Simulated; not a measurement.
A nudged elastic band was laid between two geometries of CH5FGeOSi (10 atoms, charge 0, multiplicity 1).

All numbers below come from RKS PBE0/def2-SVP.

* movable images: 5
* climbing image: yes
* spring: 5.0 eV/Å²
* optimiser: quadratic models (default)
* start path: through a guess of the saddle point
* force threshold: 0.03 eV/Å
* iteration limit: 52
* end points: relaxed

Image 0:

```xyz
10
Properties=species:S:1:pos:R:3
F -1.928 0.915 -0.501
C -0.863 0.825 0.356
O -0.882 -0.403 1.011
Si 0.270 -1.434 0.278
Ge 0.858 0.645 -0.706
H -0.961 1.642 1.091
H 1.134 -2.062 1.317
H -0.354 -2.513 -0.542
H 2.056 1.391 -0.092
H 0.754 0.942 -2.209
```

Image 6:

```xyz
10
Properties=species:S:1:pos:R:3
F -1.823 1.813 -1.244
C -1.073 1.441 -0.255
O -0.554 -0.634 1.828
Si 0.239 -1.296 0.524
Ge 0.683 0.655 -0.816
H -1.029 0.186 1.602
H 1.476 -1.988 0.986
H -0.590 -2.268 -0.254
H 1.726 1.495 -0.053
H 1.029 0.545 -2.315
```

(1) Which bonds break or form, and what moves?

(2) What energy profile does the band end with?

(3) What is the geometry of the highest image?

Answers

(1) Bonds broken: C2–O3, C2–H6. Bonds formed: O3–H6.

(2) It converged. The highest image is number 3 of 0 to 6, 3.28 eV above the first end and 0.35 eV above the last; the last end lies 2.93 eV above the first. Neighbouring images differ by up to 1.9 eV, so the band resolves the path poorly. A vibrational analysis at the climbing image gives one clearly imaginary mode, 1168i cm⁻¹: a first-order saddle point. The orbitals stay closed-shell, which can raise the energy where a bond breaks towards radicals; this wasn't checked here.

```json
{"image": "0", "path coordinate (Å)": "0.00", "energy (eV)": "0.00", "C2–O3 (Å)": "1.39", "C2–H6 (Å)": "1.10", "O3–H6 (Å)": "2.05"}
{"image": "1", "path coordinate (Å)": "0.65", "energy (eV)": "0.04", "C2–O3 (Å)": "1.40", "C2–H6 (Å)": "1.10", "O3–H6 (Å)": "2.02"}
{"image": "2", "path coordinate (Å)": "1.30", "energy (eV)": "1.94", "C2–O3 (Å)": "1.76", "C2–H6 (Å)": "1.08", "O3–H6 (Å)": "1.65"}
{"image": "3", "path coordinate (Å)": "1.95", "energy (eV)": "3.28", "C2–O3 (Å)": "2.23", "C2–H6 (Å)": "1.30", "O3–H6 (Å)": "1.21"}
{"image": "4", "path coordinate (Å)": "2.54", "energy (eV)": "2.99", "C2–O3 (Å)": "2.62", "C2–H6 (Å)": "1.88", "O3–H6 (Å)": "0.99"}
{"image": "5", "path coordinate (Å)": "3.13", "energy (eV)": "2.94", "C2–O3 (Å)": "2.87", "C2–H6 (Å)": "2.11", "O3–H6 (Å)": "0.98"}
{"image": "6", "path coordinate (Å)": "3.72", "energy (eV)": "2.93", "C2–O3 (Å)": "2.99", "C2–H6 (Å)": "2.24", "O3–H6 (Å)": "0.97"}
```

(3) 
```xyz
10
Properties=species:S:1:pos:R:3:forces:R:3
F -1.795 1.613 -0.629 0.01 0.00 0.01
C -0.800 1.314 0.139 -0.01 -0.01 -0.01
O -1.076 -0.609 1.231 0.00 -0.01 0.00
Si 0.190 -1.357 0.462 -0.01 0.01 -0.01
Ge 0.867 0.599 -0.745 0.00 0.00 0.00
H -1.038 0.601 1.202 0.01 0.00 0.00
H 1.225 -1.944 1.368 0.00 0.00 0.00
H -0.255 -2.412 -0.497 0.00 0.00 0.01
H 2.017 1.491 -0.254 0.00 0.00 0.00
H 0.747 0.652 -2.275 0.00 0.00 0.00
```

Time of the run: 5 min on 2 threads of AMD EPYC 7B13 (Zen 3) (shared host), peak memory 0.32 GiB.
